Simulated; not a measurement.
All-electron atom: Cr6+ in [Ar] (the NIST ground configuration). Method: Dirac Kohn-Sham, LDA (Slater exchange, Perdew-Zunger correlation), spin-unpolarised, spherical densities, finite nucleus; Fermi nuclear charge, rms radius 3.6452 fm; computed with a radial shooting solver on a logarithmic mesh with Libxc functionals.

Normalised radial functions P(r) = r R(r) (large component), r in bohr:

| r | 1s1/2 | 3d3/2 |
|---|---|---|
| 0.002982 | 0.6645 | 0.0000 |
| 0.003336 | 0.7357 | 0.0000 |
| 0.003761 | 0.8196 | 0.0000 |
| 0.004207 | 0.9054 | 0.0000 |
| 0.004743 | 1.0059 | 0.0000 |
| 0.005305 | 1.1082 | 0.0000 |
| 0.005981 | 1.2271 | 0.0000 |
| 0.00669 | 1.3471 | 0.0000 |
| 0.007543 | 1.4854 | 0.0001 |
| 0.008437 | 1.6235 | 0.0001 |
| 0.009513 | 1.7807 | 0.0001 |
| 0.01064 | 1.9354 | 0.0002 |
| 0.012 | 2.1086 | 0.0002 |
| 0.01342 | 2.2758 | 0.0003 |
| 0.01513 | 2.4587 | 0.0005 |
| 0.01692 | 2.6304 | 0.0006 |
| 0.01908 | 2.8118 | 0.0009 |
| 0.02134 | 2.9750 | 0.0012 |
| 0.02406 | 3.1382 | 0.0017 |
| 0.02713 | 3.2835 | 0.0024 |
| 0.03035 | 3.3969 | 0.0032 |
| 0.03421 | 3.4879 | 0.0044 |
| 0.03827 | 3.5382 | 0.0060 |
| 0.04315 | 3.5484 | 0.0083 |
| 0.04826 | 3.5120 | 0.0111 |
| 0.05441 | 3.4197 | 0.0152 |
| 0.06086 | 3.2818 | 0.0203 |
| 0.06862 | 3.0795 | 0.0275 |
| 0.07676 | 2.8434 | 0.0363 |
| 0.08654 | 2.5474 | 0.0485 |
| 0.0968 | 2.2412 | 0.0632 |
| 0.1091 | 1.8951 | 0.0833 |
| 0.1221 | 1.5697 | 0.1070 |
| 0.1376 | 1.2347 | 0.1385 |
| 0.154 | 0.9484 | 0.1747 |
| 0.1736 | 0.6816 | 0.2216 |
| 0.1942 | 0.4764 | 0.2737 |
| 0.2189 | 0.3059 | 0.3389 |
| 0.2448 | 0.1901 | 0.4086 |
| 0.2761 | 0.1060 | 0.4919 |
| 0.3113 | 0.0542 | 0.5826 |
| 0.3482 | 0.0266 | 0.6715 |
| 0.3925 | 0.0112 | 0.7676 |
| 0.4391 | 0.0045 | 0.8536 |
| 0.495 | 0.0015 | 0.9362 |
| 0.5537 | 0.0004 | 0.9987 |
| 0.6243 | 0.0001 | 1.0438 |
| 0.6983 | 0.0000 | 1.0604 |
| 0.7873 | 0.0000 | 1.0471 |
| 0.8806 | 0.0000 | 1.0045 |
| 0.9929 | 0.0000 | 0.9280 |
| 1.111 | 0.0000 | 0.8319 |
| 1.252 | 0.0000 | 0.7094 |
| 1.401 | 0.0000 | 0.5851 |
| 1.579 | 0.0000 | 0.4515 |
| 1.766 | 0.0000 | 0.3353 |
| 1.991 | 0.0000 | 0.2280 |
| 2.228 | 0.0000 | 0.1483 |
| 2.511 | 0.0000 | 0.0859 |
| 2.809 | 0.0000 | 0.0473 |
| 3.167 | 0.0000 | 0.0224 |

1s1/2: eigenvalue -5979.1 eV, 0 radial nodes, <r> = 0.0637 bohr, 90 % of the charge inside 0.114 bohr. 3d3/2 (empty): eigenvalue -102.64 eV, 0 radial nodes, <r> = 0.896 bohr, 90 % of the charge inside 1.43 bohr.

Timing: the run behind this took 0.05 s of wall time on one thread (processor not recorded).
